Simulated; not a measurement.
Relaxation of CH₂F₂Mg (6 atoms, charge 0, multiplicity 1), to a largest force component of 0.015 eV/Å in at most 40 steps.

Theory: RKS PBE-D4/def2-SVP.

```xyz
6
Properties=species:S:1:pos:R:3
F -1.244 1.318 0.141
C -0.060 0.623 0.087
Mg -0.547 -1.376 -0.246
F 0.864 -2.351 -0.296
H 0.536 1.034 -0.731
H 0.451 0.752 1.044
```

**Question.** Where does it end, and by what steps?

**Answer.** It converged. After 18 steps the energy has fallen by 0.860 eV; F4 moved furthest, 1.01 Å. Joined: F1–Mg3 (2.81 → 2.09 Å).

| step | energy less start (eV) | largest force component (eV/Å) | accepted |
| --- | --- | --- | --- |
| 0 | 0.0000 | 1.489 | yes |
| 1 | -0.3628 | 0.773 | yes |
| 2 | -0.5277 | 0.518 | yes |
| 3 | -0.6230 | 0.558 | yes |
| 4 | -0.7326 | 0.214 | yes |
| 5 | -0.7863 | 0.264 | yes |
| 6 | -0.7879 | 0.608 | yes |
| 7 | -0.8043 | 0.191 | yes |
| 8 | -0.8065 | 0.061 | yes |
| 9 | -0.8071 | 0.042 | yes |
| 10 | -0.8085 | 0.080 | yes |
| 11 | -0.8095 | 0.041 | yes |
| 12 | -0.8206 | 0.265 | yes |
| 13 | -0.8317 | 0.116 | yes |
| 14 | -0.8555 | 0.189 | yes |
| 15 | -0.8581 | 0.161 | yes |
| 16 | -0.8587 | 0.157 | yes |
| 17 | -0.8596 | 0.021 | yes |
| 18 | -0.8597 | 0.008 | yes |

```xyz
6
Properties=species:S:1:pos:R:3
F -1.197 0.384 0.001
C 0.264 0.839 0.137
Mg 0.145 -1.205 -0.172
F 0.072 -2.960 -0.436
H 0.400 1.603 -0.655
H 0.317 1.339 1.125
```

Whether the end is a true minimum wasn't checked by a vibrational analysis.

The run took 47 s on 1 thread of Intel(R) Xeon(R) Processor @ 2.70GHz, with other jobs on the host, peak memory 0.14 GiB.
